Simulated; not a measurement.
F, configuration [He] 2s2 2p4 3s1 (not the ground configuration). All-electron calculation, Dirac Kohn-Sham, HCTH/407, spin-unpolarised, spherical densities, finite nucleus; open shells fill j = l - 1/2 first; Fermi nuclear charge, rms radius 2.8976 fm. Program: a radial shooting solver on a logarithmic mesh with Libxc functionals.

Unscreened Slater integrals over Kohn-Sham orbitals (hartree). Large and small components are both included.

F0(3s1/2,3s1/2): 0.19510
F0(3s1/2,2p3/2): 0.26322
G1(3s1/2,2p3/2): 0.013027
F0(3s1/2,2p1/2): 0.26325
G1(3s1/2,2p1/2): 0.013003
F0(3s1/2,2s1/2): 0.26345
G0(3s1/2,2s1/2): 0.0096106
F0(2p3/2,2p3/2): 0.94043
F2(2p3/2,2p3/2): 0.42354
F0(2p3/2,2p1/2): 0.94128
G2(2p3/2,2p1/2): 0.42373
F0(2p3/2,2s1/2): 0.94054
G1(2p3/2,2s1/2): 0.57052
F0(2p1/2,2p1/2): 0.94214
F0(2p1/2,2s1/2): 0.94134
G1(2p1/2,2s1/2): 0.57076
F0(2s1/2,2s1/2): 0.94782

Run time: the calculation behind this took 0.15 s (wall time) on one thread (processor not recorded).
